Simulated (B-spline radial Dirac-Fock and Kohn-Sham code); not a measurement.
# Subshell photoionisation cross sections of Bk⁺ against photon energy

System: the Bk⁺ ion, [Rn] 5f9 7p1 (not the ground configuration).

Level of theory: Dirac-Hartree-Slater photoionisation with all multipoles and Dirac-Fock thresholds; a B-spline atomic structure program. Values are in kb; a dash marks an energy below the computed threshold.

```
hν (eV)   3p1/2    4p1/2     5p1/2     5d3/2     7p3/2
  21.22       –        –         –         –       131
    110       –        –         –         –      2.90
    150       –        –         –      1380      1.71
    314       –        –         –      99.2     0.621
    600       –        –      24.7      89.2     0.273
 1253.6       –        –      11.0      49.2    0.0955
 2984.4       –     13.2      4.16      11.8    0.0230
   5730       –     5.91      1.61      2.78   0.00678
 8047.8    11.3     3.48     0.911      1.17   0.00339
17479.3    2.99    0.799     0.204     0.124  0.000588
22162.9    1.82    0.481     0.123    0.0586  0.000327
  34500   0.670    0.176    0.0449    0.0135  0.000104
  68000   0.124   0.0330   0.00842   0.00126  1.56e-05
 102000  0.0427   0.0114   0.00292  0.000293  4.74e-06
 172000  0.0105  0.00283  0.000726  4.50e-05  9.90e-07
 174000  0.0101  0.00274  0.000704  4.32e-05  9.56e-07
```

At 174000 eV the multipoles beyond E1 give 41.8 % of 3p1/2, 41.5 % of 4p1/2, 41.4 % of 5p1/2, 67.6 % of 5d3/2, 47.2 % of 7p3/2.
